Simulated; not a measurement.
The structure below was handed to an optimiser as a first guess. C2H6F2Si2, drawn as C[Si@H]1[C@H](F)[Si@@H]1F.

```xyz
12

F     -2.0290    -1.4707    -0.1633
F     -2.4102     1.0448    -1.7600
C      1.8647    -0.0558     0.4625
Si     0.4035    -0.4094    -0.6443
C     -1.1505    -0.5330     0.3443
Si    -1.2978     1.1051    -0.4939
H      2.0838    -0.9506     1.0803
H      1.6307     0.8027     1.1252
H      2.7486     0.1891    -0.1612
H      0.4574    -1.4379    -1.6936
H     -1.0309    -0.5105     1.4470
H     -1.2703     2.2260     0.4572
```
Charge 0, spin multiplicity 1.

Problem. Where does a relaxation with PBE0/def2-TZVP, restricted take it?

Solution. After 17 energy evaluations the energy has fallen by 58.3 kJ/mol and the intended bonds are there. The end point (C1): minimum.

Final geometry:
Bond lengths (Å): F1–C5 1.371, F2–Si6 1.600, C3–Si4 1.867, C3–H7 1.093, C3–H8 1.091, C3–H9 1.092, Si4–C5 1.900, Si4–Si6 2.281, Si4–H10 1.486, C5–Si6 1.883, C5–H11 1.107, Si6–H12 1.484; angles (°): Si4–C3–H7 110.2, Si4–C3–H8 111.1, Si4–C3–H9 110.2, H7–C3–H8 108.6, H7–C3–H9 108.2, H8–C3–H9 108.3, C3–Si4–C5 122.3, C3–Si4–Si6 137.2, C3–Si4–H10 113.3, C5–Si4–Si6 52.6, C5–Si4–H10 111.7, Si6–Si4–H10 105.6, F1–C5–Si4 129.0, F1–C5–Si6 132.2, F1–C5–H11 110.0, Si4–C5–Si6 74.2, Si4–C5–H11 104.4, Si6–C5–H11 100.1, F2–Si6–Si4 113.4, F2–Si6–C5 118.6, F2–Si6–H12 107.1, Si4–Si6–C5 53.3, Si4–Si6–H12 135.9, C5–Si6–H12 119.0.

Another start of this set ends 216.1 kJ/mol lower at this level (C=[Si](C)[SiH](F)F; C1). Bonds are judged by distance (1.2 times the sum of covalent radii, 1.32 for bridging hydrogen, 1.5 where pieces are held stiffly; atoms across a flat four-ring of two O, N, S or halogen bridges, and doubly bridged s-block atoms, are not joined).
